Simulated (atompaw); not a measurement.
PBEsol PAW (atompaw) dataset for Pt (Z = 78), scalar-relativistic all-electron reference.

* Element: Pt
* Generator: atompaw 4.2.0.5
* Type: PAW
* Functional: PBEsol
* Relativity: scalar-relativistic
* Frozen core: [Xe]
* Valence charge: 24
* Reference configuration: 4f14 5d9 6s0.75 6p0.25
* Partial waves: 6s (bound); 6s channel at 1 Ry; 6p (bound); 6p channel at 1.05 Ry; 5d (bound); 5d channel at 0.65 Ry; 4f (bound); 4f channel at -0.3 Ry
* Local potential: vpsmatchnc scheme with l = 4 at 0 Ry, radius 1.90 bohr
* Core correction: smooth core density matched at 2.50 bohr
* Augmentation charge: besselshape compensation charge, radius 2.10 bohr; PAW radius 2.55 bohr; waves and projectors: bloechl

All-electron outer shells of the reference configuration (PBEsol, scalar-relativistic, ld1.x):

| shell | level (eV) | outermost node (bohr) | outermost maximum (bohr) |
| --- | --- | --- | --- |
| 5s | -102.45 | 0.49 | 0.87 |
| 4f | -70.70 | – | 0.38 |
| 5p | -56.61 | 0.53 | 0.98 |
| 5d | -6.72 | 0.57 | 1.26 |
| 6s | -6.12 | 1.14 | 2.35 |
| 6p | -1.10 | 1.36 | 3.55 |

(1) Does this generation succeed?

## Answers

(1) No. atompaw 4.2.0.5 stopped with "atompaw: The overlap operator has at least one negative eigenvalue!": the overlap operator built from these waves and projectors is not positive definite.

The atompaw run behind this lasted 18 s of wall time on one thread (processor not recorded).
